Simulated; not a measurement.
Ideal-gas functions of FH4IOSi2, SMILES `O[Si](F)([SiH3])I` at 500 K and 1 bar, from a frequency run at PBE0-D4/def2-TZVP.

Molar mass 222.1 g/mol, point group C1 (symmetry number 1), electronic degeneracy 1, moments of inertia 210.95, 566.076, 644.505 u Å². Harmonic wavenumbers (cm⁻¹, unscaled): 83, 95, 136, 173, 203, 251, 272, 366, 479, 522, 531, 798, 846, 894, 930, 933, 965, 2227, 2244, 2248, 3901.

Use S(trans) = R[1.5 ln M + 2.5 ln T − 1.1517]; rotational temperatures θ = 24.2544 K / I; S(rot) = R[ln(√π/σ · √(T³/θAθBθC)) + 1.5]; for each mode x = 1.438777 ν̃/T, S = R[x/(eˣ − 1) − ln(1 − e⁻ˣ)] and H = RT x/(eˣ − 1); 1 cm⁻¹ = 0.0119627 kJ/mol; R = 8.31446 J/(mol·K).

**Question.** By hand: the entropy, in J/(mol·K).

**Answer.** Translation 187.0. Rotation: θ = 0.115, 0.0428, 0.0376 K, giving 130.5. Vibration, mode by mode: 20.24, 19.12, 16.17, 14.20, 12.90, 11.20, 10.56, 8.26, 6.27, 5.67, 5.55, 3.02, 2.71, 2.43, 2.24, 2.22, 2.07, 0.10, 0.10, 0.10, 0.00, in all 145.1. Electronic 0.0. Sum 462.6 J/(mol·K).

**Question.** By hand: H − E and G − E in kJ/mol, counted from the electronic energy.

**Answer.** Zero-point energy ½ × 19097 × 0.0119627 = 114.2; thermal vibration 35.8; translation, rotation and pV give 4 RT = 16.6. H − E = 166.6 kJ/mol, and G − E = 166.6 − 500 × 462.6/1000 = -64.7 kJ/mol.

Vibration gives 31 % of the entropy, 55.5 J/(mol·K) of it from the modes under 150 cm⁻¹: soft modes count most, and the harmonic formula is weakest for them. The sum counts one conformer and one mirror image; others add a mixing term.

Wall-clock times of runs on this molecule (9 atoms): PBE0-D4/def2-TZVP relaxation, 60 s; PBE0-D4/def2-TZVP vibrational analysis, 3.4 min. They ran on 4 threads of Arm Neoverse V1. The hosts were shared, and the program was a development build.
